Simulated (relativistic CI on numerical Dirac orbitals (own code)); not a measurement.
# Th3+ (5f) in a crystal field

Calculated by Dirac-Coulomb-Breit CI, separate exchange-only KLI orbitals for each configuration, model QED (radiative potential, 1s self-energy scaled to tabulated hydrogen-like ionisation energies), valence Slater integrals scaled by 0.85, one configuration in a parametric crystal field (own radial code).

Field parameters in Wybourne normalisation; cubic f-shell fields have B⁴₄ = √(5/14) B⁴₀ and B⁶₄ = −√(7/2) B⁶₀. The field is a parameter set, without covalency.

S and J are read from ⟨S²⟩ = S(S + 1) and ⟨J²⟩ = J(J + 1) of each level; they are not fictitious spins.

D3h, B20 = -240, B40 = -920, B60 = -2120, B66 = 720 cm⁻¹, the lowest 7 levels:

| E (cm⁻¹) | Degeneracy | S | J |
| --- | --- | --- | --- |
| 0.0 | 2 | 0.50 | 2.52 |
| 221 | 2 | 0.50 | 2.50 |
| 325 | 2 | 0.50 | 2.50 |
| 3825 | 2 | 0.50 | 3.48 |
| 3989 | 2 | 0.50 | 3.50 |
| 4181 | 2 | 0.50 | 3.50 |
| 4273 | 2 | 0.50 | 3.50 |

Principal g values of the ground doublet: 1.12, 2.31, 2.31.

Oh, B40 = 3220, B60 = 900 cm⁻¹, the lowest 5 levels:

```csv
E (cm⁻¹),Degeneracy,Irrep,S,J
0.0,2,Γ7,0.50,2.50
800,4,Γ8,0.50,2.54
3823,2,Γ7,0.50,3.50
4486,4,Γ8,0.50,3.47
5245,2,Γ6,0.50,3.50
```

Principal g values of the ground doublet: 1.41, 1.41, 1.41.

The next free-ion level lies 3835 cm⁻¹ above the lowest; the field splits the ground level into components whose J stays near 5/2 as long as their spread is small against that gap.

Levels of this model without a field, named by their leading LS term: 2F°_5/2 0, 2F°_7/2 3835 cm⁻¹.
